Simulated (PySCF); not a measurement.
Al(H)2(Cl)(OMe2) (C2H8AlClO), SMILES COC.[AlH2][Cl] (of its parts, which are bonded in the computed structure), neutral, multiplicity 1. Atoms are numbered in the order given.

```xyz
13

Al    -0.3251     0.3749     1.0303
H      0.9221     0.2282     2.0101
H     -1.7831    -0.0542     1.4934
Cl    -0.2028     2.0551    -0.3027
C      1.1675    -0.9778    -1.1379
O      0.0409    -1.0758    -0.2600
C     -0.3132    -2.4104     0.1050
H      0.9655    -1.5630    -2.0480
H      1.2790     0.0839    -1.3890
H      2.0723    -1.3529    -0.6324
H      0.5119    -2.8855     0.6609
H     -0.5400    -2.9876    -0.8046
H     -1.2070    -2.3440     0.7383
```
Charge 0, spin multiplicity 1.

Geometry: ωB97X-D3(BJ)/def2-SVP. The structure was generated by enumeration; whether it is a known compound was not checked.

These are PySCF with HF/def2-TZVP values and carry that method's errors.

Atomic charges (e):

```tsv
atom	meta-Löwdin	Löwdin
Al1	0.67	-0.32
H2	-0.22	-0.14
H3	-0.22	-0.14
Cl4	-0.45	0.16
C5	-0.04	-0.25
O6	-0.40	0.23
C7	-0.04	-0.25
H8	0.11	0.11
H9	0.14	0.13
H10	0.10	0.11
H11	0.10	0.11
H12	0.11	0.11
H13	0.14	0.13
```
